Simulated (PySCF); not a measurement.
PySCF job for Al(H)(F)2(OH2) (AlF₂H₃O), SMILES O.[F][AlH][F] (of its parts, which are bonded in the computed structure), neutral, multiplicity 1, KT2/pcSseg-1. Coordinates come from a B3LYP-D3(BJ)/def2-SVP optimisation.

```python
import numpy as np
from pyscf import gto, scf, dft
from pyscf.prop.nmr import rks as nmr

mol = gto.M(
    atom='''
    Al   -0.46025163   -0.36132852   -0.00000001
    H    -2.00923080   -0.59712745   -0.00000000
    F     0.41058095   -0.60596255    1.41987873
    F     0.41058095   -0.60596251   -1.41987874
    O    -0.05167954    1.58861504    0.00000003
    H     0.50774056    1.74640169    0.78084624
    H     0.50774056    1.74640172   -0.78084619
    ''',
    basis='pcSseg-1',
    charge=0,
    spin=0,
    max_memory=1600,
    verbose=3,
)
mf = dft.RKS(mol, xc='kt2')
mf.grids.level = 3
mf.conv_tol = 1e-10
mf.max_cycle = 100
mf.kernel()
n = nmr.NMR(mf)
n.verbose = 2
n.max_cycle_cphf = 60
sigma = n.kernel()
print('atom   isotropic/ppm   span/ppm')
for i, s in enumerate(sigma):
    w = np.linalg.eigvalsh((s + s.T) / 2)
    print(f'{mol.atom_symbol(i):2s}{i + 1:3d} {w.mean():14.3f} {w[2] - w[0]:11.3f}')
```

Log of the run:

```
converged SCF energy = -525.126178750837
atom   isotropic/ppm   span/ppm
Al  1        482.220     122.646
H   2         27.206       9.329
F   3        333.161     171.493
F   4        333.161     171.493
O   5        282.744      52.916
H   6         28.093      18.558
H   7         28.093      18.558
```

Self-consistency was reached.

Cost: about 13 core-seconds (a rough figure).
